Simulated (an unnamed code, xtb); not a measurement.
PBE against PBE0 for tetraantimony, multiplicity 1. Each level is taken at its own relaxed geometries (xtb for GFN2-xTB; the unnamed code for the rest; where no basis is named, def2-TZVP with def2 ECPs; DFT functionals carry a dispersion term only where D3 is named).

The structure compared is the lowest at PBE0 among those that both levels reach and that pass the checks made (modes over 15 cm⁻¹, clear bonding, no singlet with degenerate open orbitals and, where defined, T1 under 0.022 for singlets or 0.03 for open shells and <S²> within 0.1 of the pure value). Its geometry at PBE0:

```xyz
4

Sb     1.6520    -0.1426    -0.4655
Sb    -0.8968    -1.3159    -0.6557
Sb    -0.1166    -0.0253     1.7181
Sb    -0.6386     1.4839    -0.5969
```
Charge 0, spin multiplicity 1.

```tsv
quantity	GFN2-xTB	PBE	PBE0	PBE − PBE0
mean Sb–Sb bond (Å)	2.783	2.846	2.812	+0.034
highest mode (cm⁻¹)	220	233	248	-15
harmonic zero-point energy (kcal/mol)	1.40	1.46	1.55	-0.09
```

The ab initio and DFT runs are restricted. Only some starts were tried; other isomers or loose complexes may lie lower. Modes are matched by rank, not by symmetry. 

PBE0 is itself an approximate functional, so these are differences between two approximations. Differences are taken before rounding.
Bonds are judged by distance (1.2 times the sum of covalent radii, 1.32 for bridging hydrogen, 1.5 where pieces are held stiffly; atoms across a flat four-ring of two O, N, S or halogen bridges, and doubly bridged s-block atoms, are not joined).
